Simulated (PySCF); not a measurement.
Rn⁺ (radon, charge +1) across methods

[Xe] 4f14 5d10 6s2 6p5, 2P determinant. All numbers are calculated (PySCF 2.14, scalar relativity through the core potential, in aug-cc-pVDZ-PP with ECP60MDF (5s4p3d, 32 functions)).

```json
{"method": "r2SCAN0", "E (hartree)": "-288.3330", "mean ε 6s β (eV)": "-32.500", "mean ε 6p α (eV)": "-17.960", "mean ε 6p β (eV)": "-17.028", "Σ⟨r²⟩ (bohr²)": "58.67", "⟨S²⟩": "0.752"}
{"method": "PBE", "E (hartree)": "-288.2756", "mean ε 6s β (eV)": "-30.301", "mean ε 6p α (eV)": "-16.340", "mean ε 6p β (eV)": "-15.573", "Σ⟨r²⟩ (bohr²)": "58.79", "⟨S²⟩": "0.751"}
{"method": "LC-wPBE", "E (hartree)": "-288.3119", "mean ε 6s β (eV)": "-35.425", "mean ε 6p α (eV)": "-20.384", "mean ε 6p β (eV)": "-19.551", "Σ⟨r²⟩ (bohr²)": "58.47", "⟨S²⟩": "0.752"}
{"method": "UHF", "E (hartree)": "-287.13859", "mean ε 6s β (eV)": "-36.460", "mean ε 6p α (eV)": "-20.666", "mean ε 6p β (eV)": "-19.514", "Σ⟨r²⟩ (bohr²)": "59.21", "⟨S²⟩": "0.754"}
{"method": "CAM-B3LYP", "E (hartree)": "-288.2536", "mean ε 6s β (eV)": "-33.815", "mean ε 6p α (eV)": "-18.948", "mean ε 6p β (eV)": "-18.178", "Σ⟨r²⟩ (bohr²)": "58.86", "⟨S²⟩": "0.751"}
{"method": "r2SCAN", "E (hartree)": "-288.3810", "mean ε 6s β (eV)": "-30.774", "mean ε 6p α (eV)": "-16.776", "mean ε 6p β (eV)": "-15.887", "Σ⟨r²⟩ (bohr²)": "58.69", "⟨S²⟩": "0.752"}
{"method": "revPBE", "E (hartree)": "-288.3332", "mean ε 6s β (eV)": "-30.214", "mean ε 6p α (eV)": "-16.298", "mean ε 6p β (eV)": "-15.518", "Σ⟨r²⟩ (bohr²)": "58.72", "⟨S²⟩": "0.751"}
{"method": "LDA", "E (hartree)": "-287.9194", "mean ε 6s β (eV)": "-30.695", "mean ε 6p α (eV)": "-16.491", "mean ε 6p β (eV)": "-15.776", "Σ⟨r²⟩ (bohr²)": "58.81", "⟨S²⟩": "0.750"}
{"method": "PBE0", "E (hartree)": "-288.2698", "mean ε 6s β (eV)": "-32.157", "mean ε 6p α (eV)": "-17.661", "mean ε 6p β (eV)": "-16.817", "Σ⟨r²⟩ (bohr²)": "58.70", "⟨S²⟩": "0.751"}
```

Energies and moments cover only the electrons outside the core potential. Spin-orbit coupling, absent here, splits the open shell strongly.
